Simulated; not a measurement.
Intended: F6W, charge +1, doublet, geometry from GFN2-xTB (such geometries of metal compounds can be far from the true shape) (the multiplicity is a formal guess) (core potentials on W), the program with HF/def2-SVP.

The input:
Input:
```yaml
crystal:
  periodic: [false, false, false]
  atoms:
    - {symbol: W, position_ang: [0.00000000, 0.00000000, -0.00000000]}
    - {symbol: F, position_ang: [1.11726975, -0.45833355, -1.40254574]}
    - {symbol: F, position_ang: [-1.11726975, 0.45833355, 1.40254574]}
    - {symbol: F, position_ang: [-1.17487790, 0.78798681, -1.19341301]}
    - {symbol: F, position_ang: [-0.89267357, -1.61074611, -0.18473423]}
    - {symbol: F, position_ang: [0.89267357, 1.61074611, 0.18473423]}
    - {symbol: F, position_ang: [1.17487790, -0.78798681, 1.19341301]}
basis:
  gaussian:
  orbitals: def2-SVP
hamiltonian:
  xc: hf
total_charge: 1
magnetization: {spin_polarized: true, initial_magnetization: 1}
```

It wrote (shortened):

```
Error: YAML parse error: error: line 12 column 11: `gaussian:` is empty; name the basis at `orbitals`, or remove the key
  --> <input>:12:11
   |
10 |     - {symbol: F, position_ang: [1.17487790, -0.78798681, 1.19341301]}
11 | basis:
12 |   gaussian:
   |           ^ `gaussian:` is empty; name the basis at `orbitals`, or remove the key
13 |   orbitals: def2-SVP
14 | hamiltonian:
   |
```

Task: Find the mistake and give the fix.

Result: The block under gaussian lost its indent. The program stops before any SCF cycle: `Error: YAML parse error: error: line 12 column 11: 'gaussian:' is empty; name the basis at 'orbitals', or remove the key`. Mend: indent orbitals under gaussian.
Input:
```diff
   gaussian:
-  orbitals: def2-SVP
+    orbitals: def2-SVP
 hamiltonian:
```
The mended run converges to -662.15535 Eh.
